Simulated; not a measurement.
A structure drawn as `C1[O][GeH2][SiH2]1`, with this starting geometry:

Cartesian coordinates in Å:
```
C 0.738 0.942 0.046
O 1.219 -0.045 0.900
Ge -0.033 -1.271 0.637
Si -0.860 0.320 -0.739
H 0.567 1.914 0.618
H 1.549 1.193 -0.760
H -0.983 -1.459 1.893
H 0.451 -2.515 -0.084
H -0.637 -0.051 -2.214
H -2.012 0.972 -0.297
```

The species carries charge 0 and has multiplicity 1.

Q: Does it keep its bonds when the program relaxes it at PBE-D4/def2-SVP and then PBE0-D4/def2-TZVP?

A: Yes, every drawn bond is still there and no new one forms.

Q: Give the relaxed structure. (Estimate.)

A: the program gave:
Z-matrix (Å, degrees):
```
C
Si 1 1.919
O 1 1.434 2 103.0
H 1 1.096 2 113.0 3 -118.9
H 1 1.096 2 113.0 3 118.9
Ge 2 2.370 1 74.1 3 0.5
H 2 1.488 1 116.4 3 115.4
H 2 1.488 1 116.3 3 -114.4
H 6 1.542 2 122.4 1 105.4
H 6 1.542 2 122.6 1 -106.0
```
All modes are real.

Atoms count as bonded under 1.1 times the sum of their covalent radii (H–H under 0.85 Å, pairs among N, O and F under 1.55 Å), and a drawn bond as lost past 1.3 times.

Wall times of runs on this molecule (10 atoms): PBE0-D4/def2-SVP single point, 0.75 s; PBE0-D4/def2-TZVP relaxation, 12 s; PBE0-D4/def2-TZVP vibrational analysis, 73 s. They ran on 4 threads of Intel Xeon 6975P-C. The hosts were shared, so the times are rough. The program was a development build.
